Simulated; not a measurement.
Ta V, configuration [Xe] 4f14 5d1.

Method: Dirac Kohn-Sham, BLYP, spin-unpolarised, spherical densities, finite nucleus; open shells are shared between the two j in proportion to 2j + 1; Fermi nuclear charge, rms radius 5.3507 fm; computed with a radial shooting solver on a logarithmic mesh with Libxc functionals.

Energy parts (eV):
total: -425083.47
kinetic: 477008.57
electron-nucleus: -1057091.66
Hartree: 163627.18
exchange-correlation: -8627.56

Orbitals (lengths in bohr, moments of r in powers of bohr):
| orbital | occ. | eigenvalue (eV) | <r^2> | small-component weight |
|---|---|---|---|---|
| 1s1/2 | 2 | -67303.56 | 0.0004788 | 7.56e-02 |
| 2s1/2 | 2 | -11591.65 | 0.007317 | 1.71e-02 |
| 2p1/2 | 2 | -11082.73 | 0.005232 | 1.72e-02 |
| 2p3/2 | 4 | -9812.178 | 0.006435 | 1.55e-02 |
| 3s1/2 | 2 | -2687.526 | 0.04787 | 5.61e-03 |
| 3p1/2 | 2 | -2460.769 | 0.04397 | 5.55e-03 |
| 3p3/2 | 4 | -2187.254 | 0.05060 | 5.09e-03 |
| 3d3/2 | 4 | -1803.396 | 0.03931 | 4.97e-03 |
| 3d5/2 | 6 | -1743.808 | 0.04114 | 4.84e-03 |
| 4s1/2 | 2 | -581.2025 | 0.2378 | 1.84e-03 |
| 4p1/2 | 2 | -487.6442 | 0.2458 | 1.75e-03 |
| 4p3/2 | 4 | -424.6370 | 0.2819 | 1.57e-03 |
| 4d3/2 | 4 | -270.6928 | 0.3096 | 1.38e-03 |
| 4d5/2 | 6 | -259.1198 | 0.3234 | 1.33e-03 |
| 4f5/2 | 6 | -67.7665 | 0.5007 | 9.16e-04 |
| 4f7/2 | 8 | -65.7749 | 0.5179 | 8.95e-04 |
| 5s1/2 | 2 | -114.5026 | 1.337 | 4.05e-04 |
| 5p1/2 | 2 | -86.9910 | 1.622 | 3.35e-04 |
| 5p3/2 | 4 | -77.8253 | 1.886 | 2.91e-04 |
| 5d3/2 | 0.4 | -41.6651 | 3.412 | 1.60e-04 |
| 5d5/2 | 0.6 | -40.7342 | 3.565 | 1.54e-04 |

The highest occupied level is 5d5/2 at -40.734 eV. The electron density at the nucleus is 1.313e+06 e/bohr^3.

Cost: the run behind this took 0.16 s of wall time on one thread (processor not recorded).
